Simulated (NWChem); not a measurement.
|  | SMILES | formula | geometry optimised at |
|---|---|---|---|
| A | [NH2][Pb][OH] | PbNH3O, singlet | PBE0/def2-SVP |
| B | [SiH3][Al]([Cl])[Cl] | AlSiH3Cl2 | B3LYP/6-31G* (spherical d) |
| C | BI | BH2I | PBE0/def2-SVP |
| D | O=C(O)[Si@H](O)F | CH3FO3Si | PBE-D3(BJ)/def2-SVP |

### Question
Rank by dipole moment, lowest first, as NWChem gives it at M06-2X/def2-SVP; def2 core potentials past Kr. Flexible species stand in one conformer each, which need not be the lowest.

### Answer
C (0.64 D), B (1.64 D), D (2.19 D), A (2.52 D)
